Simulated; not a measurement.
Relaxation of CH4AlFS (8 atoms, charge 0, multiplicity 1), to a largest force component of 0.015 eV/Å in at most 40 steps.

Method: RKS PBE0/6-31G.

```xyz
8
Properties=species:S:1:pos:R:3
F -2.163 0.624 -1.359
Al -0.568 1.102 -0.787
C 0.448 -0.185 0.300
S -0.415 -1.690 0.551
H 0.063 2.521 -1.167
H 0.707 0.287 1.298
H 1.455 -0.428 -0.205
H 0.565 -2.288 1.313
```

Where does it end, and by what steps?

The forces met the threshold. Limits of this set-up: no polarisation functions. After 7 steps the energy has fallen by 0.306 eV; H8 moved furthest, 0.13 Å.

```tsv
step	energy less start (eV)	largest force component (eV/Å)	accepted
0	0.0000	2.787	yes
1	-0.2329	1.381	yes
2	-0.2839	0.727	yes
3	-0.2789	0.752	no
4	-0.3047	0.089	yes
5	-0.3059	0.026	yes
6	-0.3061	0.021	yes
7	-0.3062	0.006	yes
```

```xyz
8
Properties=species:S:1:pos:R:3
F -2.099 0.658 -1.347
Al -0.544 1.101 -0.791
C 0.505 -0.155 0.303
S -0.440 -1.756 0.581
H -0.030 2.554 -1.212
H 0.736 0.312 1.268
H 1.455 -0.368 -0.202
H 0.509 -2.402 1.344
```

Whether the end is a true minimum wasn't checked by a vibrational analysis.

Time of the run: 25 s on 1 thread of Intel(R) Xeon(R) Platinum 8259CL CPU @ 2.50GHz (Skylake/Cascade Lake), on a shared host, peak memory 0.17 GiB.
